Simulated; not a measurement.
Calculated with an electronic-structure code (gas phase, PBE0-D4/def2-TZVP geometries, no zero-point term in ΔE). CCSD(T)/CBS adds triple-zeta CCSD(T) − MP2 to the extrapolated MP2 energy (def2 sets, frozen cores). DFT in def2-TZVPP. B3LYP here is the variant with VWN-RPA as its local correlation; programs differ in this. For Ge outer-core shells are correlated without core-valence functions, which leaves a few kJ/mol of doubt a bond. Scalar relativity is left out up to krypton. Each species was taken in one conformer, which may not be the lowest.

Consider the formal exchange of groups at the Si–Ge bond: `[GeH3][SiH]1CO1` + `O=CSS` → `SS[SiH]1CO1` + `O=[CH][GeH3]`.

| level | ΔE (eV) |
| --- | --- |
| PBE0-D4 | 0.00 |
| B3LYP-D4 | -0.07 |
| PBE | 0.10 |
| r2SCAN | 0.04 |
| PBE0 | 0.02 |
| HF/def2-QZVPP | -0.26 |
| SCS-MP2/def2-QZVPP | -0.18 |
| CCSD/CBS(def2) | -0.17 |

What does CCSD(T)/CBS give? (Best estimate.)

Computed: -0.14 eV. The listed levels differ from it by 0.14, 0.07, 0.24, 0.18, 0.16, -0.12, -0.04, -0.03 eV.

Largest T1 diagnostic among the species: 0.017.

In def2-TZVPP, CCSD(T) changes the Hartree–Fock value by +0.12 eV (the triples alone add +0.04 eV) and MP2 changes it by +0.12 eV. The D4 term adds −0.04 eV with B3LYP and −0.02 eV with PBE0; it sums over pairs of atoms, weighted by their polarisabilities, and B3LYP, whose exchange is more repulsive, gets the larger term. From PBE to PBE0 (25 % exact exchange), in def2-TZVPP and without D4, ΔE moves by −0.08 eV.

CCSD(T)/CBS has its own doubt, a few kJ/mol and more with outer-core shells, so smaller differences from it don't rank the levels.

Wall times of runs on species here (6 to 10 atoms): PBE0-D4/def2-TZVPP single point (4 runs), 2.3 to 4.3 s each; MP2/def2-QZVPP single point (4 runs), 11 to 24 s each; PBE0-D4/def2-TZVP relaxation (4 runs), 28 to 70 s each; PBE0-D4/def2-TZVP vibrational analysis (3 runs), 69 s to 2.8 min each. They ran on 2 to 4 threads of various Arm Neoverse and Intel Xeon processors (where recorded). Some hosts were shared, and the program was a development build.
